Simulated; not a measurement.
`[F][Ge]([Cl])([Cl])[I]` + `N=C=O` → `O=C=[N][Ge]([F])([Cl])[Cl]` + HI  (ligand exchange at a Ge–I bond)

Gas-phase electronic energies from the program, PBE0-D4/def2-TZVP geometries. CCSD(T)/CBS is the MP2 limit (def2-TZVPP, def2-QZVPP) plus CCSD(T) − MP2 in def2-TZVPP, frozen cores. This one scheme is used for every species. Functionals use def2-TZVPP. B3LYP here is the variant with VWN-RPA as its local correlation; programs differ in this. Elements past krypton have def2 core potentials. For Ge, I outer-core shells are correlated without core-valence functions, which leaves a few kJ/mol of doubt a bond. Scalar relativity is left out up to krypton. One conformer a species, not always the lowest.

CCSD(T)/CBS gives +8.1 kcal/mol.

Another level gave +11.2 kcal/mol. Which?
A. CCSD(T)/def2-TZVPP
B. B3LYP/def2-TZVPP
C. B97M-V/def2-TZVPP
D. PBE-D4/def2-TZVPP

D. PBE-D4 11.2, B3LYP 8.9, CCSD(T)/def2-TZVPP 5.2, B97M-V 7.2 kcal/mol.

Largest T1 diagnostic among the species: 0.018.

Leaving LDA and LC-ωPBE aside and taking each functional with its dispersion term where it has one, the values, not all of them listed here, spread over 4.1 kcal/mol, from CAM-B3LYP-D4 to PBE-D4. LDA lies −1.0 kcal/mol from PBE without D4. From BLYP to BHLYP (50 % exact exchange), in def2-TZVPP and without D4, ΔE moves by −3.2 kcal/mol. In def2-TZVPP, CCSD(T) changes the Hartree–Fock value by +1.5 kcal/mol (the triples alone add +0.5 kcal/mol) and MP2 changes it by +3.1 kcal/mol.

CCSD(T)/CBS has its own doubt, a few kJ/mol and more with outer-core shells, so smaller differences from it don't rank the levels.

Wall-clock times of runs on species here (2 to 7 atoms): PBE-D4/def2-TZVPP single point (4 runs), 0.4 to 4.2 s each on 2 threads; PBE0-D4/def2-TZVP vibrational analysis (3 runs), 3.6 to 40 s each on 2 threads, plus one NVIDIA H100 GPU for one of the runs. The processor was AMD EPYC 7R13 (where recorded). Some hosts and some GPUs were shared, so the times are rough. The program was a development build.
